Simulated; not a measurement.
Reactions of C2H4SZn, SMILES `C[C](=S)[ZnH]`.

Computed with an electronic-structure code on PBE0-D4/def2-TZVP structures; ΔE is electronic, products minus reactants. CBS: MP2 limit from def2 TZ/QZ plus the TZ coupled-cluster correction, frozen cores. This one scheme is used for every species, atoms too. For atomizations the MP2-based limit and the directly extrapolated one differ by several kJ/mol either way, and by 10 to 25 for some Ge, Se and Sn compounds, so smaller differences from it don't rank the levels. Functionals use def2-TZVPP. B3LYP here is the variant with VWN-RPA as its local correlation; programs differ in this. No spin–orbit coupling; open shells (•) take unrestricted orbitals. Spin–orbit coupling would lower the free atoms: a little for C, S. Bonds to Ga, Zn are less sure, by a few kJ/mol each and by 10 to 20 or more in all where they break to atoms, as the def2 sets lack core-valence functions. Scalar relativity is left out up to krypton. One conformer a species, not always the lowest.

| reaction | B3LYP-D4 (eV) | CCSD/CBS(def2) (eV) | ωB97X-V (eV) | PBE-D4 (eV) |
| --- | --- | --- | --- | --- |
| `C[C](=S)[ZnH]` → `[CH3][Zn][CH]=S` | 0.01 | -0.08 | 0.00 | 0.04 |
| `C[C](=S)[ZnH]` → 2 C• + 4 H• + S• + Zn (atom) | 26.62 | 26.18 | 26.92 | 27.54 |
| `C[C](=S)[ZnH]` + CH₃NH₂ → `[CH3][ZnH]` + `CC(N)=S` | -1.03 | -0.92 | -1.03 | -1.06 |
| `C[C](=S)[ZnH]` + silanol → `[SiH3][O][ZnH]` + `CC=S` | -0.83 | -0.88 | -0.85 | -0.69 |
| `C[C](=S)[ZnH]` + H₂ → `CC=S` + `[ZnH2]` | -0.24 | -0.23 | -0.26 | -0.15 |
| `C[C](=S)[ZnH]` + `CO[CH2][GaH][OH]` → `CO[CH2][GaH][ZnH]` + `CC(O)=S` | 0.13 | 0.29 | 0.17 | 0.06 |
| `C[C](=S)[ZnH]` + `C[SiH2]N` → `C[SiH2][NH][ZnH]` + `CC=S` | -0.44 | -0.47 | -0.45 | -0.37 |
| `C[C](=S)[ZnH]` + NH₃ → `CC(N)=S` + `[ZnH2]` | -0.34 | -0.15 | -0.35 | -0.32 |
| `C[C](=S)[ZnH]` + `CB(C)[SiH3]` → `C[B](C)[ZnH]` + `CC([SiH3])=S` | 0.18 | 0.21 | 0.23 | 0.24 |
| `C[C](=S)[ZnH]` + `O[SiH2]O` → `O[SiH2][O][ZnH]` + `CC=S` | -0.83 | -0.88 | -0.85 | -0.69 |

(1) Give the CCSD(T)/CBS values in the same order. (Estimate.)

Largest T1 diagnostic: 0.019, for `C[C](=S)[ZnH]`.

## Answers

(1) The calculation gave: -0.08, 26.73, -0.91, -0.83, -0.16, 0.32, -0.45, -0.12, 0.21, -0.84 eV.

Wall times of runs on species here (2 to 13 atoms): PBE-D4/def2-TZVPP single point (21 runs), 0.1 to 6 s each on 2 to 4 threads, plus one NVIDIA H100 GPU for one of the runs; B3LYP-D4/def2-TZVPP single point (21 runs), 0.1 to 10 s each on 2 to 4 threads, plus one NVIDIA H100 GPU for one of the runs; PBE0-D4/def2-TZVP relaxation (21 runs), 0.15 s to 1.9 min each on 2 to 4 threads, plus one NVIDIA H100 GPU for one of the runs; PBE0-D4/def2-TZVP vibrational analysis (19 runs), 0.15 s to 3.8 min each on 2 to 4 threads. They ran on various AMD EPYC, Arm Neoverse and Intel Xeon processors (where recorded). Some hosts and some GPUs were shared, and the program was a development build.
